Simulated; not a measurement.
The numbers below are computed, except where a source is named.
All-electron atom: Nb2+ in [Kr] 4d2.75 5s0.25 (fractional occupations, a model configuration). Code: a radial shooting solver on a logarithmic mesh with Libxc functionals. Model: scalar-relativistic Kohn-Sham, PBEsol, spin-polarised, spherical densities, finite nucleus; open shells are filled with parallel spins first (spin-orbit coupling, left out, can overturn this in heavy ions); Fermi nuclear charge, rms radius 4.324 fm.

Local quantities along the radius. ELF = 1/(1 + alpha^2) is the electron localisation function; alpha = (tau - tau_W)/tau_unif compares the Pauli kinetic energy density with that of the uniform gas (summed over spins); s = |grad rho|/(2 (3 pi^2)^(1/3) rho^(4/3)) is the reduced gradient. tau is taken from the large components.

r (bohr)	ELF	alpha	s
0.001632	1.000	0.02126	0.5874
0.001885	1.000	0.02143	0.5618
0.002194	1.000	0.02178	0.5394
0.002534	1.000	0.02229	0.5222
0.002926	0.999	0.02301	0.5084
0.003379	0.999	0.02397	0.4978
0.003903	0.999	0.02522	0.4902
0.004507	0.999	0.02684	0.4855
0.005205	0.999	0.02893	0.4835
0.00606	0.999	0.03179	0.4845
0.006998	0.999	0.03533	0.4884
0.008082	0.998	0.03998	0.4953
0.009334	0.998	0.04616	0.5055
0.01078	0.997	0.05455	0.5191
0.01245	0.996	0.06617	0.5366
0.01438	0.993	0.08263	0.5584
0.01674	0.988	0.1082	0.5864
0.01933	0.979	0.1450	0.6178
0.02232	0.961	0.2016	0.6531
0.02578	0.922	0.2905	0.6902
0.02978	0.843	0.4311	0.7236
0.03439	0.705	0.6470	0.7421
0.03971	0.527	0.9480	0.7279
0.04623	0.372	1.298	0.6563
0.05339	0.308	1.498	0.5355
0.06166	0.330	1.425	0.4027
0.07121	0.432	1.147	0.3121
0.08224	0.579	0.8530	0.2869
0.09498	0.703	0.6502	0.3159
0.1097	0.766	0.5523	0.3786
0.1277	0.762	0.5582	0.4635
0.1475	0.676	0.6927	0.5431
0.1703	0.496	1.007	0.5838
0.1967	0.324	1.445	0.5248
0.2272	0.282	1.597	0.3632
0.2623	0.389	1.254	0.2303
0.303	0.583	0.8464	0.2157
0.3527	0.730	0.6077	0.2909
0.4073	0.778	0.5335	0.4047
0.4704	0.750	0.5766	0.5464
0.5433	0.619	0.7854	0.7045
0.6275	0.370	1.306	0.8137
0.7246	0.201	1.991	0.7185
0.8369	0.240	1.779	0.4531
0.9743	0.513	0.9743	0.3390
1.125	0.733	0.6031	0.4124
1.299	0.782	0.5282	0.5581
1.501	0.730	0.6086	0.7391
1.733	0.600	0.8173	0.9508
2.002	0.425	1.163	1.190
2.312	0.276	1.619	1.454
2.691	0.180	2.133	1.786
3.108	0.126	2.634	2.240
3.589	0.085	3.282	2.979
4.145	0.050	4.356	4.242
4.787	0.024	6.402	6.522
5.529	0.009	10.77	10.93
6.385	0.002	21.39	20.07
7.433	0.000	54.36	42.54

On this mesh the ELF has minima near r = 0.053, 0.23, 0.72 bohr, which separate the shells, and maxima near 0.11 (0.77), 0.41 (0.78), 1.3 (0.78).

The run behind this needed 0.26 s of wall time on one thread (processor not recorded).
